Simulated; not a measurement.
# Molecular dynamics of C₂H₁₀N₂Si

input.yaml

```yaml
crystal:
  periodic: [false, false, false]
  atoms:
    - { symbol: Si, position_ang: [0.008519, -0.050269, -0.04278] }
    - { symbol: H, position_ang: [0.204868, -0.274674, 1.35161] }
    - { symbol: "N", position_ang: [1.531323, -0.054046, -0.909018] }
    - { symbol: C, position_ang: [2.395101, -1.236663, -0.740513] }
    - { symbol: H, position_ang: [1.803714, -2.146779, -0.837028] }
    - { symbol: H, position_ang: [3.163879, -1.258886, -1.513581] }
    - { symbol: H, position_ang: [2.902605, -1.269754, 0.229788] }
    - { symbol: C, position_ang: [2.321084, 1.190405, -0.901242] }
    - { symbol: H, position_ang: [3.091111, 1.15297, -1.6727] }
    - { symbol: H, position_ang: [1.67632, 2.042, -1.114992] }
    - { symbol: H, position_ang: [2.823042, 1.381551, 0.053618] }
    - { symbol: H, position_ang: [-0.584755, 1.221932, -0.269386] }
    - { symbol: "N", position_ang: [-1.053637, -1.294761, -0.617437] }
    - { symbol: H, position_ang: [-0.782326, -2.248159, -0.371654] }
    - { symbol: H, position_ang: [-1.220949, -1.284467, -1.624986] }
basis:
  gaussian: { orbitals: STO-3G }
hamiltonian:
  xc: hf
md:
  timestep: 0.5
  n_steps: 150
  ensemble: nvt_nose_hoover
  temperature: 700.0
  initial_velocities: maxwell_boltzmann
  seed: 780155
  nose_hoover: { tau: 50.0, chain_length: 5 }
```

Launched with:

```bash
$ dft run input.yaml --threads 1 --pin off --max-ram 2048MiB --backend cpu --events-out ev --progress --plain --runs-dir out
```

It starts from a relaxed structure.

Output, in part (one step line in 6, the closing report, with atoms numbered from 0):

```
md step     0: t =     0.00 fs  T =   700.0 K  F+E_penalty+E_count = -12891.41456396 eV  E_kin = 1.176266 eV  conserved = -12890.23829797 eV  (27 SCF iters)
md step     6: t =     3.00 fs  T =   337.9 K  F+E_penalty+E_count = -12890.79693121 eV  E_kin = 0.567836 eV  conserved = -12890.22950865 eV  (24 SCF iters)
md step    12: t =     6.00 fs  T =   223.5 K  F+E_penalty+E_count = -12890.60243222 eV  E_kin = 0.375577 eV  conserved = -12890.22928342 eV  (24 SCF iters)
md step    18: t =     9.00 fs  T =   367.4 K  F+E_penalty+E_count = -12890.84483432 eV  E_kin = 0.617377 eV  conserved = -12890.23371876 eV  (24 SCF iters)
md step    24: t =    12.00 fs  T =   381.0 K  F+E_penalty+E_count = -12890.85794896 eV  E_kin = 0.640142 eV  conserved = -12890.23176017 eV  (24 SCF iters)
md step    30: t =    15.00 fs  T =   339.3 K  F+E_penalty+E_count = -12890.77602938 eV  E_kin = 0.570158 eV  conserved = -12890.22969594 eV  (24 SCF iters)
md step    36: t =    18.00 fs  T =   432.5 K  F+E_penalty+E_count = -12890.92329008 eV  E_kin = 0.726798 eV  conserved = -12890.23329895 eV  (24 SCF iters)
md step    42: t =    21.00 fs  T =   237.6 K  F+E_penalty+E_count = -12890.57820611 eV  E_kin = 0.399294 eV  conserved = -12890.22818554 eV  (24 SCF iters)
md step    48: t =    24.00 fs  T =   417.8 K  F+E_penalty+E_count = -12890.86970532 eV  E_kin = 0.702111 eV  conserved = -12890.23283836 eV  (24 SCF iters)
md step    54: t =    27.00 fs  T =   528.7 K  F+E_penalty+E_count = -12891.03436154 eV  E_kin = 0.888416 eV  conserved = -12890.23323855 eV  (24 SCF iters)
md step    60: t =    30.00 fs  T =   280.6 K  F+E_penalty+E_count = -12890.58507102 eV  E_kin = 0.471505 eV  conserved = -12890.22733981 eV  (45 SCF iters)
md step    66: t =    33.00 fs  T =   267.0 K  F+E_penalty+E_count = -12890.55020708 eV  E_kin = 0.448618 eV  conserved = -12890.23087055 eV  (24 SCF iters)
md step    72: t =    36.00 fs  T =   442.2 K  F+E_penalty+E_count = -12890.82466124 eV  E_kin = 0.743087 eV  conserved = -12890.23377950 eV  (24 SCF iters)
md step    78: t =    39.00 fs  T =   402.0 K  F+E_penalty+E_count = -12890.72382557 eV  E_kin = 0.675532 eV  conserved = -12890.22979252 eV  (24 SCF iters)
md step    84: t =    42.00 fs  T =   386.9 K  F+E_penalty+E_count = -12890.66606398 eV  E_kin = 0.650113 eV  conserved = -12890.22909484 eV  (24 SCF iters)
md step    90: t =    45.00 fs  T =   474.3 K  F+E_penalty+E_count = -12890.78524363 eV  E_kin = 0.796964 eV  conserved = -12890.23157235 eV  (24 SCF iters)
md step    96: t =    48.00 fs  T =   321.5 K  F+E_penalty+E_count = -12890.49464396 eV  E_kin = 0.540301 eV  conserved = -12890.22910063 eV  (24 SCF iters)
md step   102: t =    51.00 fs  T =   454.4 K  F+E_penalty+E_count = -12890.69764400 eV  E_kin = 0.763615 eV  conserved = -12890.23136860 eV  (24 SCF iters)
md step   108: t =    54.00 fs  T =   589.7 K  F+E_penalty+E_count = -12890.88575634 eV  E_kin = 0.990901 eV  conserved = -12890.22990729 eV  (24 SCF iters)
md step   114: t =    57.00 fs  T =   471.5 K  F+E_penalty+E_count = -12890.65295666 eV  E_kin = 0.792307 eV  conserved = -12890.22920078 eV  (24 SCF iters)
md step   120: t =    60.00 fs  T =   309.1 K  F+E_penalty+E_count = -12890.35789059 eV  E_kin = 0.519441 eV  conserved = -12890.22892606 eV  (24 SCF iters)
md step   126: t =    63.00 fs  T =   523.9 K  F+E_penalty+E_count = -12890.70388573 eV  E_kin = 0.880433 eV  conserved = -12890.23302161 eV  (24 SCF iters)
md step   132: t =    66.00 fs  T =   423.9 K  F+E_penalty+E_count = -12890.50417112 eV  E_kin = 0.712233 eV  conserved = -12890.22597442 eV  (24 SCF iters)
md step   138: t =    69.00 fs  T =   582.1 K  F+E_penalty+E_count = -12890.75029077 eV  E_kin = 0.978162 eV  conserved = -12890.22900354 eV  (24 SCF iters)
md step   144: t =    72.00 fs  T =   652.9 K  F+E_penalty+E_count = -12890.84667808 eV  E_kin = 1.097172 eV  conserved = -12890.23208678 eV  (24 SCF iters)
md step   150: t =    75.00 fs  T =   424.0 K  F+E_penalty+E_count = -12890.44034074 eV  E_kin = 0.712493 eV  conserved = -12890.22864870 eV  (45 SCF iters)
Total energy: -12890.44034074 eV, -473.7149450681 hartree
Atom 0 at     0.028955    -0.111571    -0.002258 Å, force    -0.522215     0.811416    -0.593098 eV/Å
Atom 1 at     0.190025    -0.464718     1.334723 Å, force     0.455801    -1.135521     0.779464 eV/Å
Atom 2 at     1.586757    -0.048606    -0.870617 Å, force    -1.409086    -3.765518     0.470889 eV/Å
Atom 3 at     2.541471    -1.207748    -0.666658 Å, force    -1.889483    -0.679757    -1.569237 eV/Å
Atom 4 at     1.929287    -2.132581    -0.882824 Å, force     1.154192     1.052836     0.743651 eV/Å
Atom 5 at     3.374620    -1.230384    -1.399017 Å, force    -0.755150     0.530937     0.384394 eV/Å
Atom 6 at     2.996498    -1.281635     0.322547 Å, force    -0.234819     0.121186     0.255354 eV/Å
Atom 7 at     2.236715     1.198061    -1.016626 Å, force     4.772160     0.978905    -2.141625 eV/Å
Atom 8 at     3.188429     1.046591    -1.683572 Å, force    -2.982112     0.630650     0.574535 eV/Å
Atom 9 at     1.567271     1.978831    -1.427271 Å, force     0.770026    -0.337261     0.572165 eV/Å
Atom 10 at     2.775779     1.462861    -0.117274 Å, force    -0.681420     1.323814     1.058923 eV/Å
Atom 11 at    -0.421861     1.239453     0.226337 Å, force    -0.086796    -0.411431    -1.132745 eV/Å
Atom 12 at    -1.216947    -1.217236    -0.685071 Å, force     0.538375     2.201833    -0.600937 eV/Å
Atom 13 at    -0.816073    -2.140098    -0.691644 Å, force     0.223840    -1.376860    -0.113467 eV/Å
Atom 14 at    -1.515613    -1.043225    -1.679270 Å, force     0.646688     0.054770     1.311735 eV/Å
Dipole moment:     0.236536    -0.054170    -0.122544 e Å
```

All steps were run. The conserved energy stayed within 0.83 meV per atom of its start (net change 0.64 meV per atom), so the integration is sound. The mean temperature of the second half is 34 % below the set value. A run of 0.075 ps of so small a system gives no equilibrium averages. Limits of this set-up: minimal basis.

The same pairs are bonded in the first frame and the last. Pairs count as bonded within 1.25 times the sum of covalent radii (0.12 Å more for H–H).

Last frame:

```xyz
15
Properties=species:S:1:pos:R:3
Si 0.029 -0.112 -0.002
H 0.190 -0.465 1.335
N 1.587 -0.049 -0.871
C 2.542 -1.208 -0.667
H 1.929 -2.133 -0.883
H 3.375 -1.230 -1.399
H 2.997 -1.282 0.323
C 2.237 1.198 -1.017
H 3.188 1.047 -1.684
H 1.567 1.979 -1.427
H 2.776 1.463 -0.117
H -0.422 1.240 0.226
N -1.217 -1.217 -0.685
H -0.816 -2.140 -0.692
H -1.516 -1.043 -1.679
```

Time of the run: 2.4 min on 1 thread of Arm Neoverse V1 (shared host), peak memory 0.085 GiB.
